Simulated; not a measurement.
The numbers below are computed, except where a source is named.
Ionisation ladder of americium, from Am to Am21+. Each ion is in the ground configuration listed by NIST, and IE = E(next ion) - E(this ion). Code: a radial shooting solver on a logarithmic mesh with Libxc functionals. Model: scalar-relativistic Kohn-Sham, PBE, spin-unpolarised, spherical densities, point nucleus.

\begin{tabular}{lrrrrrrrr}
species & configuration & E (hartree) & IE, Delta-SCF (eV) & -e(HOMO) (eV) & HOMO & IE, NIST (eV) & kind & error (eV) \\ \hline
Am & [Rn] 5f7 7s2 & -30390.4240 & 6.392 & 2.530 & 5f & 5.974 & exp. & +0.418 \\
Am+ & [Rn] 5f7 7s1 & -30390.1891 & 11.876 & 8.806 & 5f & 11.7 & semi-emp. & +0.176 \\
Am2+ & [Rn] 5f7 & -30389.7527 & 22.692 & 16.054 & 5f & 21.7 & semi-emp. & +0.992 \\
Am3+ & [Rn] 5f6 & -30388.9188 & 37.031 & 29.551 & 5f & 36.8 & semi-emp. & +0.231 \\
Am4+ & [Rn] 5f5 & -30387.5579 & 52.799 & 44.651 & 5f & 50 & theory & +2.799 \\
Am5+ & [Rn] 5f4 & -30385.6176 & 69.767 & 61.047 & 5f & 68 & theory & +1.867 \\
Am6+ & [Rn] 5f3 & -30383.0537 & 98.325 & 78.562 & 5f & 95 & theory & +3.325 \\
Am7+ & [Hg] 5f3 6p5 & -30379.4403 & 112.68 & 94.193 & 5f & 110 & theory & +2.7 \\
Am8+ & [Hg] 5f3 6p4 & -30375.2994 & 127.37 & 110.31 & 5f & 125 & theory & +2.4 \\
Am9+ & [Hg] 5f3 6p3 & -30370.6186 & 142.37 & 126.88 & 5f & 141 & theory & +1.4 \\
Am10+ & [Hg] 5f3 6p2 & -30365.3865 & 154.29 & 143.88 & 5f & 163 & theory & -8.7 \\
Am11+ & [Hg] 5f2 6p2 & -30359.7162 & 175.60 & 164.80 & 5f & 184 & theory & -8.4 \\
Am12+ & [Hg] 5f1 6p2 & -30353.2629 & 197.66 & 185.60 & 6p & 206 & theory & -8.3 \\
Am13+ & [Hg] 6p2 & -30345.9989 & 212.26 & 204.15 & 6p & 225 & theory & -12.7 \\
Am14+ & [Hg] 6p1 & -30338.1984 & 228.93 & 220.70 & 6p & 242 & theory & -13.1 \\
Am15+ & [Hg] & -30329.7853 & 289.86 & 280.46 & 6s & 284 & theory & +5.9 \\
Am16+ & [Xe] 4f14 5d10 6s1 & -30319.1333 & 309.15 & 299.63 & 6s & 305 & theory & +4.1 \\
Am17+ & [Xe] 4f14 5d10 & -30307.7723 & 430.06 & 416.04 & 5d & 424 & theory & +6.1 \\
Am18+ & [Xe] 4f14 5d9 & -30291.9677 & 458.98 & 444.75 & 5d & 451 & theory & +8.0 \\
Am19+ & [Xe] 4f14 5d8 & -30275.1005 & 488.32 & 473.90 & 5d & 481 & theory & +7.3 \\
Am20+ & [Xe] 4f14 5d7 & -30257.1552 & 518.07 & 503.47 & 5d & 511 & theory & +7.1 \\
Am21+ & [Xe] 4f14 5d6 & -30238.1164 & 548.23 & 533.44 & 5d & 541 & theory & +7.2 \\
\end{tabular}

Reference values: NIST Atomic Spectra Database (exp. = measured, semi-emp. = semi-empirical, theory = theoretical value adopted there). Errors are taken from the NIST values before rounding. The ionisation energy per charge of the ion left behind rises most, in proportion, at Am17+ ([Xe] 4f14 5d10), from 18.185 to 23.892 eV. Against the entries that are not theoretical the mean signed error is +3.4 % and the largest +7.0 %. Spin polarisation and multiplet splitting are left out, so open shells lie too high by an amount that depends on their filling. Spin-orbit splitting is averaged out at the scalar-relativistic level.

Beside tabulated values, note that spin-unpolarised runs miss the spin-polarisation part of the exchange energy of open shells, and scalar-relativistic runs lack spin-orbit coupling.

Timing: 23 timed runs behind this took 0.23 to 4.9 s of wall time each (median 0.27 s), on one thread (processor not recorded).
